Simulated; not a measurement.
Problem. Rn I, configuration [Rn] (the NIST ground configuration). Calculated with a radial shooting solver on a logarithmic mesh with Libxc functionals: scalar-relativistic Kohn-Sham, LB94 model potential, spin-polarised, spherical densities, finite nucleus; Fermi nuclear charge, rms radius 5.6915 fm. Some entries of the table are withheld. Estimate them.

| orbital | occ. | eigenvalue (Ry) | r(max) (bohr) | <r^2> (bohr^2) |
|---|---|---|---|---|
| 1s | 2 | -7266.533 | 0.009120 | 0.0003144 |
| 2s | 2 | -1325.071 | 0.05337 | 0.004737 |
| 2p | 6 | -1124.550 | 0.04485 | 0.004103 |
| 3s | 2 | -325.8461 | 0.1507 | 0.03038 |
| 3p | 6 | -269.1210 | 0.1518 | 0.03183 |
| 3d | 10 | -214.5608 | 0.1238 | 0.02640 |
| 4s | 2 | -78.00795 | 0.3376 | 0.1437 |
| 4p | 6 | -59.50778 | 0.3580 | 0.1655 |
| 4d | 10 | -39.08043 | 0.3627 | 0.1830 |
| 4f | 14 | -16.79764 | 0.3206 | 0.1947 |
| 5s | 2 | -15.37593 | 0.7164 | 0.6562 |
| 5p | 6 | -9.90746 | 0.7988 | 0.8475 |
| 5d | 10 | -3.88737 | 0.9350 | 1.307 |
| 6s | 2 | -2.00057 | (1) | 3.760 |
| 6p | 6 | -0.90489 | 2.032 | 6.809 |
| 7s | 0 | -0.32312 | 4.560 | 30.74 |
| 7p | 0 | -0.17502 | 6.440 | 63.51 |
| 6d | 0 | (2) | 4.426 | 38.82 |
| 5f | 0 | -0.05389 | 17.21 | 412.2 |

Solution. 
(1) 6s r(max) (bohr): 1.615
(2) 6d eigenvalue (Ry): -0.16614

Time and hardware: the run behind this took 9.7 s (wall time) on one thread (processor not recorded).
